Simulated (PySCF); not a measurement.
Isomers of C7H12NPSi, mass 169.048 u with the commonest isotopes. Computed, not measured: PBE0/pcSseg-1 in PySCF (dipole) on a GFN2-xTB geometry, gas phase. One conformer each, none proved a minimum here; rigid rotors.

Task: Order these by rotational constant A, smallest first.
A. `[CH3:1][SiH2:2][P:3]([CH3:4])[c:5]1[cH:6][cH:7][cH:8][n:9][cH:10]1` with C1–Si2–P3–C4 -68°, Si2–P3–C5–C6 -72°
B. `[CH3:1][N:2]([SiH2:3][PH2:4])[c:5]1[cH:6][cH:7][cH:8][cH:9][cH:10]1` with C1–N2–Si3–P4 -152°, N2–Si3–P4–H -115° and 153°, C1–N2–C5–C6 27°
C. `C[Si](C)(C)c1ncccp1`

Result: B (1454 MHz), C (1675 MHz), A (2025 MHz).

Task: Order these by out-of-plane moment Σ m c² = (Ia + Ib − Ic)/2, smallest first.
A. `[CH3:1][N:2]([SiH2:3][PH2:4])[c:5]1[cH:6][cH:7][cH:8][cH:9][cH:10]1` with C1–N2–Si3–P4 -152°, N2–Si3–P4–H -115° and 153°, C1–N2–C5–C6 27°
B. `[CH3:1][SiH2:2][P:3]([CH3:4])[c:5]1[cH:6][cH:7][cH:8][n:9][cH:10]1` with C1–Si2–P3–C4 -68°, Si2–P3–C5–C6 -72°
C. `C[Si](C)(C)c1ncccp1`

Result: A (46.99 u·Å²), B (60.98 u·Å²), C (82.20 u·Å²).

Task: Order these by rotational constant B, smallest first.
A. `[CH3:1][N:2]([SiH2:3][PH2:4])[c:5]1[cH:6][cH:7][cH:8][cH:9][cH:10]1` with C1–N2–Si3–P4 -152°, N2–Si3–P4–H -115° and 153°, C1–N2–C5–C6 27°
B. `C[Si](C)(C)c1ncccp1`
C. `[CH3:1][SiH2:2][P:3]([CH3:4])[c:5]1[cH:6][cH:7][cH:8][n:9][cH:10]1` with C1–Si2–P3–C4 -68°, Si2–P3–C5–C6 -72°

Result: C (576.5 MHz), B (685.6 MHz), A (755.4 MHz).

```
             SMILES  point group  Ia (u·Å²)  Ib (u·Å²)  Ic (u·Å²)      κ  μa (D)  μb (D)  μc (D)
CN([SiH2]P)c1ccccc1           C1     347.47     669.03     922.51  -0.54    0.77    1.13    0.34
C[SiH2]P(C)c1cccnc1           C1     249.54     876.57    1004.15  -0.90    1.84    0.92    0.03
C[Si](C)(C)c1ncccp1           Cs     301.77     737.13     874.50  -0.80    1.28    0.17    0.00
```

Time and hardware: 3 timed runs behind this (PBE0/pcSseg-1 NMR shielding; inputs of 22 atoms) needed 34 to 63 s of wall time each, on one thread of various AMD EPYC and Arm Neoverse processors. The hosts were shared with other jobs.
